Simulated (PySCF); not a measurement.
**Which functional comes closest?**

Molecule: `FC(F)(F)Br`, CBrF₃.

Molfile (atoms numbered from 1):
```
CBrF3
     RDKit          3D

  5  4  0  0  0  0  0  0  0  0999 V2000
   -0.5806   -0.6057   -1.0727 F   0  0  0  0  0  0  0  0  0  0  0  0
   -0.1158    0.0041   -0.0009 C   0  0  0  0  0  0  0  0  0  0  0  0
   -0.5958   -0.5922    1.0718 F   0  0  0  0  0  0  0  0  0  0  0  0
   -0.5220    1.2574   -0.0114 F   0  0  0  0  0  0  0  0  0  0  0  0
    1.8142   -0.0636    0.0132 Br  0  0  0  0  0  0  0  0  0  0  0  0
  1  2  1  0
  2  3  1  0
  2  4  1  0
  2  5  1  0
M  END
```

Geometry PBE0-D3(BJ)/def2-SVP throughout; GIAO in PySCF 2.14, gas phase, one conformer, non-relativistic; equivalent atoms averaged; basis pcSseg-2.

Reference values (measured; G. Saielli, R. Bini, A. Bagno, Computational 19F NMR. 2. Organic compounds, RSC Adv. 2014, ESI (exp. from Berger-Braun-Kalinowski 1994 and Everett 1995)): δ(F1/F3/F4) = -17.9 ppm vs CFCl3. Computed shifts are taken against CFCl3, calculated as an isolated molecule at each level.

Problem. How do the functionals HF, LDA, PBE, BLYP, BP86, OPBE, KT2, KT3, B97-D, B3LYP, PBE0, mPW1PW91, WP04, B97-2, BHandHLYP, CAM-B3LYP, wB97X-D, LC-wPBE perform against the reference? Times are CPU seconds on shared hosts with different chips, so compare them loosely.

Solution. 
```csv
functional,kind,F1/F3/F4,abs. error F,core-s
HF,Hartree–Fock,-2.1,15.8,9.4
LDA,LDA,-31.7,13.8,17
PBE,GGA,-32.3,14.4,17
BLYP,GGA,-31.7,13.8,21
BP86,GGA,-32.4,14.5,20
OPBE,GGA,-31.5,13.6,20
KT2,GGA,-37.8,19.9,20
KT3,GGA,-35.1,17.2,21
B97-D,GGA,-31.2,13.3,20
B3LYP,global hybrid,-22.6,4.7,18
PBE0,global hybrid,-21.2,3.3,16
mPW1PW91,global hybrid,-20.8,2.9,17
WP04,global hybrid,-22.1,4.2,14
B97-2,global hybrid,-22.5,4.6,15
BHandHLYP,global hybrid,-12.7,5.2,15
CAM-B3LYP,range-separated hybrid,-13.6,4.3,20
wB97X-D,range-separated hybrid,-17.0,0.9,20
LC-wPBE,range-separated hybrid,-4.5,13.4,26
```

For 19F the closest is wB97X-D (0.9 ppm) and the furthest KT2 (19.9 ppm). One molecule is a small sample, and vibrational and solvent effects are absent from the calculation.

Relativistic effects, spin–orbit coupling among them, are left out; they matter for Br and for the light atoms bonded to it.

Hardware for the timed runs behind this: one thread of Arm Neoverse V1 (where recorded). Some machines were shared with other jobs.
